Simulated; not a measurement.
Tb+, configuration [Kr] 4d10 4f10 5s1 5p6 6s1 (not the ground configuration).

Calculated with a radial shooting solver on a logarithmic mesh with Libxc functionals: scalar-relativistic Kohn-Sham, PBEsol, spin-polarised, spherical densities, point nucleus; open shells are filled with parallel spins first (spin-orbit coupling, left out, can overturn this in heavy ions).

Energy parts (eV):
total: -318462.54
kinetic: 342758.18
electron-nucleus: -778151.70
Hartree: 123790.09
exchange-correlation: -6859.11

Orbitals (lengths in bohr, moments of r in powers of bohr):
| orbital | occ. | eigenvalue (eV) | <r^2> | <r> |
|---|---|---|---|---|
| 1s up | 1 | -51846.12 | 0.0006318 | 0.02151 |
| 1s down | 1 | -51846.00 | 0.0006318 | 0.02151 |
| 2s up | 1 | -8598.160 | 0.009891 | 0.09152 |
| 2s down | 1 | -8598.048 | 0.009891 | 0.09151 |
| 2p up | 3 | -7641.395 | 0.007989 | 0.08090 |
| 2p down | 3 | -7641.293 | 0.007989 | 0.08089 |
| 3s up | 1 | -1909.768 | 0.06553 | 0.2395 |
| 3s down | 1 | -1908.253 | 0.06547 | 0.2394 |
| 3p up | 3 | -1614.754 | 0.06576 | 0.2382 |
| 3p down | 3 | -1613.244 | 0.06569 | 0.2381 |
| 3d up | 5 | -1230.222 | 0.05512 | 0.2166 |
| 3d down | 5 | -1229.044 | 0.05503 | 0.2164 |
| 4s up | 1 | -382.4246 | 0.3320 | 0.5423 |
| 4s down | 1 | -379.0519 | 0.3319 | 0.5422 |
| 4p up | 3 | -285.4529 | 0.3762 | 0.5749 |
| 4p down | 3 | -282.0823 | 0.3759 | 0.5747 |
| 4d up | 5 | -152.4578 | 0.4557 | 0.6263 |
| 4d down | 5 | -149.0447 | 0.4554 | 0.6261 |
| 4f up | 7 | -9.4048 | 1.195 | 0.9270 |
| 4f down | 3 | -6.1729 | 1.385 | 0.9762 |
| 5s up | 1 | -55.0587 | 1.979 | 1.326 |
| 5s down | 0 | -52.2780 | 2.023 | 1.340 |
| 5p up | 3 | -32.3251 | 2.787 | 1.565 |
| 5p down | 3 | -30.0759 | 2.880 | 1.590 |
| 6s up | 1 | -9.2887 | 15.16 | 3.674 |
| 6s down | 0 | -8.1246 | 15.69 | 3.734 |

The highest occupied level is 4f down at -6.173 eV. The configuration is held as typed, so some empty levels lie below it. The density falls to 0.001 e/bohr^3 at r = 4.46 bohr. Spin moment in Bohr magnetons: 6. Summed over all electrons, <r^2> = 55.28 bohr^2, which gives a Langevin (diamagnetic) susceptibility term of -43.8 x 10^-6 cm^3/mol.

Run time: the run behind this needed 0.32 s of wall time on one thread (processor not recorded).
